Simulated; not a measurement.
Reactions of H$_{5}$InN$_{2}$, SMILES `[NH2][InH][NH2]`.

Isolated molecules relaxed with PBE0-D4/def2-TZVP; ΔE leaves out vibrations. CCSD(T)/CBS adds triple-zeta CCSD(T) − MP2 to the extrapolated MP2 energy (def2 sets, frozen cores). DFT in def2-TZVPP. B3LYP here is the variant with VWN-RPA as its local correlation; programs differ in this. def2 core potentials past Kr. For Br, Cd, In outer-core shells are correlated without core-valence functions, which leaves a few kJ/mol of doubt a bond. Scalar relativity is left out up to krypton. Each species was taken in one conformer, which may not be the lowest.

| reaction | B3LYP-D4 (eV) | CCSD(T)/CBS(def2) (eV) |
| --- | --- | --- |
| `[NH2][InH][NH2]` + `C#CCOC=O` → `C#[C][InH][NH2]` + `NCOC=O` | -0.06 | -0.06 |
| `[NH2][InH][NH2]` + `C[CH2][In]([NH2])[Cl]` → `C[CH2][InH][NH2]` + `[NH2][In]([NH2])[Cl]` | 0.16 | 0.16 |
| `[NH2][InH][NH2]` + `C[CH2][Cd][OH]` → `C[CH2][InH][NH2]` + `[NH2][Cd][OH]` | 0.24 | 0.24 |
| `[NH2][InH][NH2]` + `[AlH2][Br]` → `[NH2][InH2]` + `[NH2][AlH][Br]` | -1.01 | -0.92 |
| `[NH2][InH][NH2]` + `C[O][Zn][OH]` → `[NH2][InH][OH]` + `C[O][Zn][NH2]` | -0.05 | -0.02 |
| `[NH2][InH][NH2]` + `CN[Si](F)(Cl)OC` → `[CH3][In]([NH2])[NH2]` + `CO[Si](N)(F)Cl` | -0.61 | -0.71 |
| `[NH2][InH][NH2]` + `C=N[SiH](O)Br` → `[NH2][InH][Br]` + `C=N[SiH](N)O` | -1.06 | -1.00 |
| `[NH2][InH][NH2]` + `[NH2][In]([F])[SH]` → `[NH2][In]([NH2])[NH2]` + `[F][InH][SH]` | 0.04 | 0.03 |
| `[NH2][InH][NH2]` + `NC[SiH2]F` → `N[CH2][InH][NH2]` + `N[SiH2]F` | -0.40 | -0.33 |
| `[NH2][InH][NH2]` + `C#CCCS` → `C#[C][InH][NH2]` + `NCCS` | 0.33 | 0.32 |

Largest T1 diagnostic: 0.017, for `C[O][Zn][OH]`.

Wall-clock times of runs on species here (4 to 14 atoms): PBE0-D4/def2-TZVPP single point (29 runs), 0.9 to 23 s each on 2 to 4 threads, plus one NVIDIA H100 GPU for 2 of the runs; PBE0-D4/def2-TZVP vibrational analysis (22 runs), 35 s to 3.9 min each on 2 to 4 threads. They ran on various AMD EPYC, Arm Neoverse and Intel Xeon processors (where recorded). Some hosts and some GPUs were shared with other jobs. The program was a development build.
